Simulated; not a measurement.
An input meant for C4H4CuO10⁻ (charge -1, singlet).

```yaml
crystal:
  periodic: [true, true, true]
  atoms:
    - {symbol: C, position_ang: [-1.368972, 2.071667, 0.899794]}
    - {symbol: C, position_ang: [-0.921725, 2.762295, -0.440524]}
    - {symbol: C, position_ang: [0.225559, -2.605839, -0.992143]}
    - {symbol: C, position_ang: [0.472797, -1.940672, -2.392332]}
    - {symbol: Cu, position_ang: [-0.154285, 0.109821, -0.678684]}
    - {symbol: O, position_ang: [0.305059, -0.992415, 2.464870]}
    - {symbol: O, position_ang: [1.922581, 0.552118, 0.806569]}
    - {symbol: O, position_ang: [-1.029084, 0.815226, 0.965990]}
    - {symbol: O, position_ang: [-1.955165, 2.692715, 1.776925]}
    - {symbol: O, position_ang: [-1.198477, 3.940659, -0.648262]}
    - {symbol: O, position_ang: [-0.250623, 1.989604, -1.229484]}
    - {symbol: O, position_ang: [-0.153825, -1.758377, -0.078146]}
    - {symbol: O, position_ang: [0.380770, -3.807359, -0.815698]}
    - {symbol: O, position_ang: [0.759516, -2.637477, -3.362807]}
    - {symbol: O, position_ang: [0.344455, -0.655394, -2.397554]}
    - {symbol: H, position_ang: [0.176828, -1.566822, 1.673121]}
    - {symbol: H, position_ang: [-0.346298, -0.292002, 2.234287]}
    - {symbol: H, position_ang: [1.436141, -0.012261, 1.458626]}
    - {symbol: H, position_ang: [1.354740, 1.334515, 0.755441]}
basis:
  gaussian: {orbitals: def2-mTZVP}
total_charge: -1
hamiltonian: {xc: {name: BHLYP}, dispersion: d3bjatm}
scf: {omitted_lower_state_checks: [starts]}
```

```sh
$ dft run in.yaml --threads 2 --pin off --events-out ev --progress --plain --max-ram 32768MiB --backend cuda --devices 0, --max-vram 18GiB
```

Shortened log:

```
Error: YAML parse error: error: line 2 column 3: crystal: missing field `lattice` (a structure is typed as `lattice` and `atoms`, a molecule's as `atoms` in Å alone, or read from a run's directory, `checkpoint`)
 --> <input>:2:3
1 | crystal:
2 |   periodic: [true, true, true]
3 |   atoms:
4 |     - {symbol: C, position_ang: [-1.368972, 2.071667, 0.899794]}
```

In this input the species is marked periodic without a cell. The input was rejected before any iteration.

Run time: the run behind this (19 atoms in its input) lasted 0.05 s of wall time on one NVIDIA H100 GPU, with 2 threads of AMD EPYC 7R13. The host and GPU were shared, so the time is rough. The program was a development build.
